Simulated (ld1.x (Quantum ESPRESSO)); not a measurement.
# Building the ultrasoft potential for Am (Z = 95) (PBE, scalar-relativistic).

| Item | Value |
| --- | --- |
| Element | Am |
| Generator | ld1.x (Quantum ESPRESSO) 7.5 |
| Type | ultrasoft |
| Functional | PBE |
| Relativity | scalar-relativistic |
| Frozen core | [Xe] 4f14 5d10 |
| Valence charge | 17 |
| Reference configuration | 5f7 6s2 6p6 6d0 7s2 7p0 |
| Partial waves | 6s (bound): rcut 1.75, rcutus 2.30 bohr; 7s (bound): rcut 1.75, rcutus 2.30 bohr; 6p (bound): rcut 2.30, rcutus 3.10 bohr; 7p (bound, empty): rcut 2.30, rcutus 3.10 bohr; 6d (bound, empty): rcut 2.50, rcutus 3.40 bohr; 6d channel at 0.6 Ry: rcut 2.50, rcutus 3.40 bohr; 5f (bound): rcut 1.45, rcutus 1.55 bohr; 5f channel at 4.2 Ry: rcut 1.45, rcutus 1.55 bohr |
| Local potential | all-electron potential smoothed inside 3.40 bohr (lloc = -2) |
| Core correction | none |
| Augmentation charge | PSQ, inside the norm-conserving radii |

All-electron outer shells of the reference configuration (PBE, scalar-relativistic, ld1.x):

```csv
shell,level (eV),outermost node (bohr),outermost maximum (bohr)
5p,-232.76,0.39,0.67
5d,-111.16,0.41,0.75
6s,-50.82,0.73,1.26
6p,-22.86,0.83,1.52
7s,-3.88,1.66,3.43
5f,-2.53,0.41,0.96
6d,-1.18,1.01,2.45
7p,-0.94,2.15,5.12
```

Results:

| Item | Value |
| --- | --- |
| Cutoffs needed | 60 Ry and 110 Ry (the cutoffs (Ry, on a coarse ladder) from which the occupation-weighted sum of valence levels, in a spherical-Bessel basis at the reference potential, stays within 10 and 1 mRy of its value at 400 Ry) |
| Ghost test | no extra level below or beside the all-electron valence levels (s, p, d, f tested) (spherical-Bessel basis up to 400 Ry, 20 bohr box) |
| Configuration tests | test run stopped at test 3 of 7 (negative rho) |
| Lowest eigenvalue of the overlap operator | 0.07 (p channel) |
| Density cutoff estimated by the generator | 285 Ry |

Generation and tests took about 1.8 s on one core of a shared server CPU.
